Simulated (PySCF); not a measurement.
Computed magnetic data of one metal complex (SC-NEVPT2 in the d shell, PySCF, with spin-orbit coupling):

| T / K | χT / cm³ K mol⁻¹ | μeff / μB |
| --- | --- | --- |
| 2 | 0.228 | 1.35 |
| 5 | 0.231 | 1.36 |
| 10 | 0.234 | 1.37 |
| 20 | 0.241 | 1.39 |
| 30 | 0.249 | 1.41 |
| 50 | 0.263 | 1.45 |
| 75 | 0.281 | 1.50 |
| 100 | 0.300 | 1.55 |
| 150 | 0.336 | 1.64 |
| 200 | 0.370 | 1.72 |
| 250 | 0.402 | 1.79 |
| 300 | 0.429 | 1.85 |

Powder magnetisation at 2 K: 0.10 μB at 0.5 T, 0.20 μB at 1 T, 0.38 μB at 2 T, 0.51 μB at 3 T, 0.68 μB at 5 T, 0.74 μB at 7 T.

Question: Which of these complexes, all computed at model or optimised geometries, gave the data?
A. CuI2 (d9, linear)
B. [Cu(NCH)6]2+ (d9, octahedral)
C. [TiF6]3- (d1, octahedral)
D. VBr4 (d1, tetrahedral)

Answer: C. [TiF6]3- (d1, octahedral) has NEVPT2: 2S+1 = 2, 1.85 μB at 300 K, 1.37 μB at 10 K, 0.74 μB at 7 T. The others: [Cu(NCH)6]2+ (d9, octahedral) has NEVPT2: 2S+1 = 2, 2.12 μB at 300 K, 2.05 μB at 10 K, 1.20 μB at 7 T; VBr4 (d1, tetrahedral) has NEVPT2: 2S+1 = 2, 1.75 μB at 300 K, 1.70 μB at 10 K, 0.96 μB at 7 T; CuI2 (d9, linear) has NEVPT2: 2S+1 = 2, 3.09 μB at 300 K, 2.60 μB at 10 K, 1.48 μB at 7 T.

The d shell alone is too small an active space for VBr4 (charge transfer from the heavy halide to so highly charged an ion is left out): its levels, fitted parameters, g values and moments show what this model gives and aren't sound predictions.

The d shell alone is too small an active space for CuI2 (Cu(II) with such soft donors has much ligand-hole, Cu(I)-like character): its levels, fitted parameters, g values and moments show what this model gives and aren't sound predictions.

On [TiF6]3-: No frequencies were computed for the optimised geometry.

Run times: 4 timed runs behind this (inputs of 3 to 19 atoms) took 4.7 to 40 s of wall time each, on one thread of Arm Neoverse N1 or Arm Neoverse V2. The hosts were shared with other jobs.
